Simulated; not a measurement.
Species: Pa83+. Configuration: [He] 2s2 2p4 (the NIST ground configuration).

All-electron calculation, scalar-relativistic Kohn-Sham, PBEsol, spin-polarised, spherical densities, finite nucleus; open shells are filled with parallel spins first (spin-orbit coupling, left out, can overturn this in heavy ions); Fermi nuclear charge, rms radius 5.6995 fm. Program: a radial shooting solver on a logarithmic mesh with Libxc functionals.

Energy parts (hartree):
part                       energy
total                 -15733.3146
kinetic                19732.1933
electron-nucleus      -36042.0279
Hartree                  720.5924
exchange-correlation    -144.0724

Orbitals (lengths in bohr, moments of r in powers of bohr; r(90%) holds 90 % of the orbital's charge):
orbital	occ.	eigenvalue (hartree)	<r^2>	<r>	<1/r>	r(90%)
1s up	1	-4499.432	0.0002693	0.01386	120.3	0.0256
1s down	1	-4497.849	0.0002691	0.01386	120.3	0.0256
2s up	1	-1093.811	0.003865	0.05706	29.01	0.0888
2s down	1	-1091.232	0.003872	0.05711	28.98	0.0889
2p up	3	-969.1588	0.003372	0.05258	24.40	0.0856
2p down	1	-966.2215	0.003382	0.05265	24.37	0.0857
3s up	0	-456.1517	0.02128	0.1364	11.80	0.199
3s down	0	-455.4116	0.02133	0.1366	11.78	0.199
3p up	0	-419.7878	0.02153	0.1363	10.47	0.202
3p down	0	-418.9888	0.02159	0.1365	10.46	0.202

The highest occupied level is 2p down at -26292 eV. Spin moment in Bohr magnetons: 2. Summed over all electrons, <r^2> = 0.02178 bohr^2, which gives a Langevin (diamagnetic) susceptibility term of -0.0172 x 10^-6 cm^3/mol.

Run time: the run behind this needed 0.08 s (wall time) on one thread (processor not recorded).
